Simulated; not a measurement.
`[Cl][SnH3]` + `N#CC=O` → `N#[C][SnH2][Cl]` + `C=O`  (formal exchange of groups at the Sn–H bond)

Computed with an electronic-structure code on PBE0-D4/def2-TZVP structures; ΔE is electronic, products minus reactants. CCSD(T)/CBS adds triple-zeta CCSD(T) − MP2 to the extrapolated MP2 energy (def2 sets, frozen cores). This one scheme is used for every species. DFT in def2-TZVPP. def2 core potentials past Kr. For Sn outer-core shells are correlated without core-valence functions, which leaves a few kJ/mol of doubt a bond.

Problem. Is it downhill or uphill in electronic energy at CCSD(T)/CBS, and by how much? (Estimate.)

Solution. The calculation gave: Downhill: ΔE = -49.3 kJ/mol.

Problem. What do these levels give: PBE-D4, revPBE-D4, BLYP-D4, B97M-V, ωB97X-V, PBE, r2SCAN, BHLYP, HF/def2-SVP, HF/def2-TZVPP, SCS-MP2/def2-TZVPP, MP2/def2-QZVPP? (Estimate.)

Solution. Computed: PBE-D4 -27.2, revPBE-D4 -28.4, BLYP-D4 -32.4, B97M-V -26.8, ωB97X-V -41.4, PBE -25.8, r2SCAN -30.7, BHLYP -40.4, HF/def2-SVP -38.4, HF/def2-TZVPP -50.4, SCS-MP2/def2-TZVPP -48.8, MP2/def2-QZVPP -49.9 kJ/mol.

Problem. What do rigid-rotor, harmonic-oscillator terms from PBE0-D4/def2-TZVP frequencies (298.15 K, 1 bar) make of the CCSD(T)/CBS value? (An estimate is asked.)

Solution. The calculation gave: ΔZPE = +3.9 kJ/mol, ΔH = -43.2 kJ/mol, ΔS = 8 J/(mol·K), ΔG = -45.7 kJ/mol.

Largest T1 diagnostic among the species: 0.016.

From BLYP to BHLYP (50 % exact exchange), in def2-TZVPP and without D4, ΔE moves by −10.0 kJ/mol. Leaving LDA and LC-ωPBE aside and taking each functional with its dispersion term where it has one, the values, not all of them listed here, spread over 16.7 kJ/mol, from BHLYP-D4 to B97M-V. LDA lies +11.7 kJ/mol from PBE without D4.

Wall times of runs on species here (4 to 6 atoms): CCSD(T)/def2-SVP single point (4 runs), 0.3 to 3 s each; LC-wPBE/def2-TZVPP single point, 1 s; PBE0-D4/def2-TZVPP single point (4 runs), 0.35 to 2.1 s each; B97M-V/def2-TZVPP single point (4 runs), 1.1 to 4.3 s each; CCSD(T)/def2-QZVPP single point, 7 s; PBE0-D4/def2-TZVP vibrational analysis (4 runs), 4 to 69 s each. They ran on 2 threads of Arm Neoverse V2 (where recorded). Some hosts were shared, so the times are rough. The program was a development build.
